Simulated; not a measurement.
One start relaxed at several levels (unnamed code in def2-TZVP with def2 ECPs; correlated levels with the program's default frozen cores; the program runs unrestricted): [PtO]+, multiplicity 2.

```xyz
2

Pt     0.0010    -0.0233    -0.9163
O     -0.0010     0.0233     0.9163
```
Charge +1, spin multiplicity 2.

CCSD(T) started from a stationary point reached with PBE0/def2-TZVP with def2 ECPs. Bonds are judged by distance (1.2 times the sum of covalent radii, 1.32 for bridging hydrogen, 1.5 where pieces are held stiffly; atoms across a flat four-ring of two O, N, S or halogen bridges, and doubly bridged s-block atoms, are not joined).

The multiplicity alone is fixed; the levels may sit in different spatial states.

```csv
level,first stationary point,lowering from it (kcal/mol),final structure,point group,O–Pt bonds (Å),lowest mode (cm⁻¹),"rough cost (core-s, shared machine)"
PBE,minimum,0.0,same bonds,C∞v,1.739,836,80
r2SCAN,minimum,0.0,same bonds,C∞v,1.727,866,100
B3LYP (VWN5),minimum,0.0,same bonds,C∞v,1.743,811,100
PBE0,minimum,0.0,same bonds,C∞v,1.727,837,80
CCSD(T),minimum,0.0,same bonds,C∞v,(withheld),(withheld),2000 (from a pre-relaxed start)
```

### Question
Estimate the withheld CCSD(T) entries.

### Answer

- CCSD(T), O–Pt bonds (Å): 1.737
- CCSD(T), lowest mode (cm⁻¹): 831

Spin–orbit coupling is left out, which matters for heavy atoms.
PBE: At this level the state lies 6.33 kcal/mol above the end found at multiplicity 4.
PBE, r2SCAN, B3LYP (VWN5), PBE0: <S²> is 1.76 against 0.75 for a pure state, so the energy is that of a mixture of spin states.
r2SCAN: At this level the state lies 5.09 kcal/mol above the end found at multiplicity 4.
B3LYP (VWN5): At this level the state lies 6.13 kcal/mol above the end found at multiplicity 4.
PBE0: At this level the state lies 6.19 kcal/mol above the end found at multiplicity 4.
CCSD(T): At this level the state lies 7.08 kcal/mol above the end found at multiplicity 4.
CCSD(T): <S²> of the reference determinant is 1.80 against 0.75 for a pure state, so the energy is that of a mixture of spin states.
CCSD(T): Frozen orbitals beyond the core potentials: 1.
CCSD(T): The T1 diagnostic is 0.065, a warning sign for a single-reference method.
